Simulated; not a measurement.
Values are calculated unless marked as measured or tabulated.
All-electron atom: neutral curium in [Rn] 5f6 6d2 7s2 (not the ground configuration). Code: a radial shooting solver on a logarithmic mesh with Libxc functionals. Model: scalar-relativistic Kohn-Sham, PBE, spin-polarised, spherical densities, finite nucleus; open shells are filled with parallel spins first (spin-orbit coupling, left out, can overturn this in heavy ions); Fermi nuclear charge, rms radius 5.8153 fm.

Unscreened Slater integrals over Kohn-Sham orbitals (eV). They are taken over the spin-up orbitals.

integral,value
"F0(6d,6d)",8.8963
"F2(6d,6d)",4.5475
"F4(6d,6d)",2.9721
"F0(6d,7s)",7.5317
"G2(6d,7s)",2.9041
"F0(6d,5f)",11.323
"F2(6d,5f)",3.4506
"F4(6d,5f)",1.7818
"G1(6d,5f)",1.8314
"G3(6d,5f)",1.3873
"G5(6d,5f)",1.0496
"F0(6d,6p)",10.768
"F2(6d,6p)",4.8090
"G1(6d,6p)",5.0570
"G3(6d,6p)",3.1517
"F0(7s,7s)",6.8090
"F0(7s,5f)",8.6643
"G3(7s,5f)",0.45260
"F0(7s,6p)",8.3950
"G1(7s,6p)",0.79576
"F0(5f,5f)",21.163
"F2(5f,5f)",10.535
"F4(5f,5f)",6.8815
"F6(5f,5f)",5.0527
"F0(5f,6p)",16.846
"F2(5f,6p)",7.4729
"G2(5f,6p)",4.8656
"G4(5f,6p)",3.6076
"F0(6p,6p)",14.912
"F2(6p,6p)",8.1427

Derived for the open shells (J is the average intra-shell exchange parameter used in DFT+U). 5f: F4/F2 = 0.653, F6/F2 = 0.480, J = (286 F2 + 195 F4 + 250 F6)/6435 = 0.8731 eV. 6d: Racah B = F2/49 - 5 F4/441 = 0.05911 eV, C = 35 F4/441 = 0.2359 eV, C/B = 3.99, F4/F2 = 0.654, J = (F2 + F4)/14 = 0.5371 eV.

Timing: the run behind this needed 0.38 s of wall time on one thread (processor not recorded).
